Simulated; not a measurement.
Mulliken charges of C₂H₄OSeSi (`O[SiH]1C=C1[SeH]`) from ωB97M-V/def2-TZVPP (PBE0-D4/def2-TZVP geometry).

```csv
atom,x (Å),y (Å),z (Å),charge (e)
O1,-0.533,0.679,-1.962,-0.376
Si2,0.471,0.351,-0.710,0.472
C3,0.592,-1.271,0.007,-0.266
C4,-0.105,-0.429,0.800,-0.172
Se5,-1.002,-0.639,2.427,0.021
H6,-0.354,1.477,-2.461,0.177
H7,1.573,1.340,-0.716,-0.047
H8,0.854,-2.321,0.059,0.130
H9,-1.408,0.767,2.539,0.061
```

Question: By hand: the dipole of these point charges (1 e Å = 4.8032 D).

Answer: Σ q r = (0.151, 0.252, 0.075) e Å, of length 0.303 e Å = 1.46 D.

Question: How does the dipole of the full density compare? (An estimate is asked.)

Answer: the program gave: (0.142, 0.339, -0.181) e Å, 1.97 D; the point charges give 0.74 times that, at 41° from its direction.

Point charges leave out the atoms' own dipoles, such as those of lone pairs, and Mulliken's split depends on the basis, so the two needn't agree.

Wall times of runs on this molecule (9 atoms): PBE0-D4/def2-TZVPP single point, 3.8 s; PBE0-D4/def2-TZVP vibrational analysis, 2.9 min. They ran on 4 threads of Arm Neoverse V1. The hosts were shared with other jobs. The program was a development build.
